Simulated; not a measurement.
Results of a calculation; reference values are marked as such.
Task: The mean radii <r> (bohr) of the occupied orbitals of an atom or ion are listed with their occupations. Level of theory: scalar-relativistic Kohn-Sham, PBE, spin-unpolarised, spherical densities, finite nucleus; Fermi nuclear charge, rms radius of each element as measured or else 0.836 A^(1/3) + 0.57 fm (a radial shooting solver on a logarithmic mesh with Libxc functionals).

| orbital | occ. | <r> |
|---|---|---|
| 1s | 2 | 0.01143 |
| 2s | 2 | 0.04791 |
| 2p | 6 | 0.04633 |
| 3s | 2 | 0.1241 |
| 3p | 6 | 0.1312 |
| 3d | 10 | 0.1201 |
| 4s | 2 | 0.2658 |
| 4p | 6 | 0.2917 |
| 4d | 10 | 0.3012 |
| 4f | 14 | 0.2897 |
| 5s | 2 | 0.5352 |
| 5p | 6 | 0.6099 |
| 5d | 10 | 0.7002 |
| 6s | 2 | 1.157 |
| 6p | 6 | 1.442 |
| 5f | 13 | 0.9510 |

Name the element and its charge.

Result: Z = 103, lawrencium, charge +4: Lr4+ in [Rn] 5f13. The 1s radius gives Z: for a bare nucleus <r> = (2 gamma + 1)/(2Z) with gamma = sqrt(1 - (Z/c)^2), 0.01126 bohr for Z = 103, and screening makes it slightly larger (0.01143 here). The occupations add up to 99, and the charge is Z minus that.

Timing: the run behind this took 0.1 s of wall time on one thread (processor not recorded).
